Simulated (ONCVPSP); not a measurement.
Pseudopotential generation for hafnium: ONCV, PBEsol, scalar-relativistic.

The input file (ONCVPSP 4.0.1):

```
# ATOM AND REFERENCE CONFIGURATION
# atsym  z   nc   nv     iexc    psfile
  Hf 72.00   11    2  -116133      upf
#
#   n    l    f
    1    0    2.00
    2    0    2.00
    2    1    6.00
    3    0    2.00
    3    1    6.00
    3    2   10.00
    4    0    2.00
    4    1    6.00
    4    2   10.00
    4    3   14.00
    5    0    2.00
    5    1    6.00
    5    2    1.00
#
# PSEUDOPOTENTIAL AND OPTIMIZATION
# lmax
    2
#
#   l,   rc,      ep,       ncon, nbas, qcut
    0    2.90    0.34    4    6    2.00
    1    2.25    0.00    3    7    7.50
    2    2.70    0.00    3    7    5.70
#
# LOCAL POTENTIAL
# lloc, lpopt,  rc(5),   dvloc0
    4    5    1.85    0.00
#
# VANDERBILT-KLEINMAN-BYLANDER PROJECTORs
# l, nproj, debl
    0    3    2.60
    1    3    1.10
    2    2    0.70
#
# MODEL CORE CHARGE
# icmod, fcfact, rcfact
    2    0.20    1.00
#
# LOG DERIVATIVE ANALYSIS
# epsh1, epsh2, depsh
   -4.00    5.00    0.02
#
# OUTPUT GRID
# rlmax, drl
    6.00    0.01
#
# TEST CONFIGURATIONS
# ncnf
    4
# nvcnf
#   n    l    f
    3
    5    1    6.00
    5    2    2.00
    6    0    2.00
#
    3
    5    1    6.00
    5    2    2.00
    6    0    1.00
#
    2
    5    1    6.00
    5    2    2.00
#
    4
    5    1    6.00
    5    2    2.00
    6    0    1.00
    6    1    1.00
#
```

Command:

```bash
oncvpsp.x < Hf.dat > Hf.out
```

Resulting log (shortened: citation, most of the input echo, consistency checks and plot data are left out):

```
[... start of the log left out ...]
    5    2    1.00    -9.9585422E-01

Reference configufation results
  iterations    30
  all-electron total energy (Ha)   -1.50720467D+04

Begin loop to  construct optimized pseudo wave functions
and semi-local pseudopoentials for all angular momenta

WARNING wellstate: moderately localized bound state found for n= 6 l=  0
WARNING scattering state with energy  0.05000000
WARNING will be used for the first projector

   Wellstate for l =  0  n =  8
     eigenvalue =   0.0500
     asymptotic potential =   0.5500
     half-point radius =  7.0248

   Wellstate for l =  0  n = 10
     eigenvalue =   2.6500
     asymptotic potential =   3.1500
     half-point radius =  5.2639

   Wellstate for l =  0  n = 11
     eigenvalue =   5.2500
     asymptotic potential =   5.7500
     half-point radius =  4.7644

Calculating optimized projector #   1

 for l=   0

    Fraction of norm inside rc  0.092495
    Optimizing pswf for qcut=   2.00 a_B^-1,  ecut=   2.00 Ha

optimize: ERROR ps0norm > uunorm, code will stop
```

The run stopped because the continuity conditions at rc already need more norm inside rc than the all-electron wave has, so norm conservation cannot be met.

The run took about 0.99 s on one core of a shared server CPU.
